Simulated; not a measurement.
BC5. The state is a doublet with charge 0. Geometry PBE-D4/def2-SVP; atoms count from 1.

```
atom   x (Å)   y (Å)   z (Å)
  B1  -0.649   0.748   0.343
  C2   0.724  -0.406   0.726
  C3  -1.057   0.581  -1.080
  C4  -0.107  -0.312  -1.052
  C5   0.172   0.442   1.548
  C6   0.917  -1.054  -0.484
```

The structure comes from a short search, and lower isomers may exist.

Question: Estimate the Mulliken populations from the PBE0/def2-TZVP orbitals of the program.

Answer: 
```csv
atom,charge (e),spin (α − β)
B1,0.12,0.30
C2,0.07,-0.15
C3,-0.08,0.19
C4,0.07,-0.15
C5,-0.08,0.19
C6,-0.09,0.61
```
Mulliken values and Mayer orders depend strongly on the basis.

Question: Where does the spin sit?

Answer: Summed by element: B 0.30, C 0.70, of 1 unpaired in all. Largest on single atoms: C6 0.61, B1 0.30, C5 0.19.

Question: And the Mayer bond orders between bonded heavy atoms (over 0.3)?

Answer: B1–C2 0.40 (1.83 Å); B1–C3 1.35 (1.49 Å); B1–C4 0.40 (1.83 Å); B1–C5 1.35 (1.49 Å); C2–C5 1.82 (1.30 Å); C2–C6 1.28 (1.39 Å); C3–C4 1.82 (1.30 Å); C4–C6 1.28 (1.39 Å).
